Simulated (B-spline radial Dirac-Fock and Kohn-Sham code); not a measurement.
# Compton profile of Db⁵⁺

System: the Db⁵⁺ ion, configuration [Rn] 5f14 (predicted ground configuration).

Input of the calculation (task.json; shells as n, l, electrons):

```json
{"items": [{
  "Z": 105,
  "q": 5,
  "cfg": [[1, 0, 2], [2, 0, 2], [2, 1, 6], [3, 0, 2], [3, 1, 6], [3, 2, 10], [4, 0, 2], [4, 1, 6], [4, 2, 10], [4, 3, 14], [5, 0, 2], [5, 1, 6], [5, 2, 10], [5, 3, 14], [6, 0, 2], [6, 1, 6]],
  "A": 268,
  "rrms": 5.9599,
  "do": ["scatter"],
  "s": [0.0, 0.05, 0.1, 0.15, 0.2, 0.25, 0.3, 0.35, 0.4, 0.45, 0.5, 0.6, 0.7, 0.8, 0.9, 1.0, 1.1, 1.2, 1.4, 1.6, 1.8, 2.0, 2.5, 3.0, 3.5, 4.0, 5.0, 6.0],
  "pz": [0, 0.1, 0.2, 0.3, 0.4, 0.5, 0.6, 0.8, 1.0, 1.2, 1.4, 1.6, 1.8, 2.0, 2.5, 3.0, 4.0, 5.0, 7.0, 10.0, 15.0, 20.0, 30.0, 40.0, 60.0, 100.0],
  "hv_scatter": [5000, 8047.8, 10000, 17479.3, 20000, 30000, 50000, 500000]
}]}
```

Run with: `python xray_run.py task.json out`

Method: the impulse approximation on Dirac-Fock densities. Computed with a radial finite-basis atomic code. pz is in atomic units of momentum; subshell profiles are per electron, for a selection of subshells; open shells are spread over both j values by their weights.

```tsv
pz	J total	J 3d5/2	J 4f7/2	J 5f7/2	J 6p3/2
0.8	8.116	0.0214	0.0378	0.118	0.282
1	7.750	0.0214	0.0378	0.118	0.240
1.2	7.346	0.0214	0.0378	0.118	0.191
1.4	6.944	0.0214	0.0378	0.117	0.142
1.6	6.575	0.0214	0.0378	0.116	0.0993
1.8	6.250	0.0214	0.0378	0.114	0.0663
2	5.969	0.0214	0.0378	0.111	0.0436
2.5	5.381	0.0214	0.0378	0.0999	0.0202
3	4.827	0.0214	0.0378	0.0851	0.0177
4	3.696	0.0214	0.0376	0.0535	0.0139
5	2.797	0.0214	0.0373	0.0290	0.00625
7	1.890	0.0213	0.0348	0.00668	0.00192
10	1.270	0.0206	0.0265	0.00195	0.00122
15	0.6656	0.0173	0.0114	0.00150	0.000221
20	0.3869	0.0123	0.00395	0.000627	0.000179
30	0.1603	0.00443	0.000433	7.52e-05	2.52e-05
40	0.07939	0.00133	5.60e-05	9.84e-06	1.55e-05
60	0.02687	0.000130	1.79e-06	< 1e-6	7.94e-06
100	0.006862	3.15e-06	< 1e-6	< 1e-6	< 1e-6
```

Problem. What is the peak value J(0), and which subshell contributes most to it?

Solution. J(0) = 8.743. The 6p3/2 subshell gives the largest part, 15 %.

Mean momentum ⟨p⟩ by subshell (a.u.): 1s1/2 148, 2s1/2 52.3, 2p1/2 67.0, 2p3/2 48.4, 3s1/2 25.1, 3p1/2 29.8, 3p3/2 24.2, 3d3/2 29.1, 3d5/2 27.6, 4s1/2 13.5, 4p1/2 15.2, 4p3/2 13.0, 4d3/2 14.7, 4d5/2 14.1, 4f5/2 15.7, 4f7/2 15.5, 5s1/2 7.10, 5p1/2 7.69, 5p3/2 6.60, 5d3/2 6.85, 5d5/2 6.56, 5f5/2 5.87, 5f7/2 5.71, 6s1/2 3.12, 6p1/2 3.23, 6p3/2 2.62.
